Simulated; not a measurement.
Trial structure: C3H4O, drawn as CC=C=O.

```xyz
8

C      0.4129     0.4337    -0.2456
C      1.4497    -0.1120     0.3286
O      2.4329    -0.6297     0.8732
C     -0.9505    -0.1435    -0.0573
H      0.5477     1.3123    -0.8628
H     -0.9765    -1.1886    -0.4327
H     -1.6924     0.4586    -0.6224
H     -1.2238    -0.1307     1.0192
```
Charge 0, spin multiplicity 1.

Method: PBE0-D3(BJ)/def2-TZVP, restricted as run.

After 9 energy evaluations the energy has fallen by 7.16 kcal/mol and the intended bonds are there. The end point (Cs): first-order saddle, 163i cm⁻¹. The lowest imaginary mode moves mainly H7, H8, H6, H5. The symmetry of the start probably held the run here.
Displaced along the imaginary mode, the structure relaxes by a further 1.20 kcal/mol and now the bonds are those of the previous point (now against before: another conformation, C–C–C–H torsions 0/120° against 61/180°). The end point (Cs): minimum.

Final geometry:
```xyz
8

C      0.3991     0.4900    -0.0596
C      1.5021    -0.1609     0.2048
O      2.4794    -0.7404     0.4396
C     -0.9592    -0.1509    -0.0653
H      0.5192     1.5442    -0.2804
H     -0.8968    -1.2120     0.1779
H     -1.4314    -0.0622    -1.0472
H     -1.6189     0.3199     0.6682
```

Bonds are judged by distance (1.2 times the sum of covalent radii, 1.32 for bridging hydrogen, 1.5 where pieces are held stiffly; atoms across a flat four-ring of two O, N, S or halogen bridges, and doubly bridged s-block atoms, are not joined).
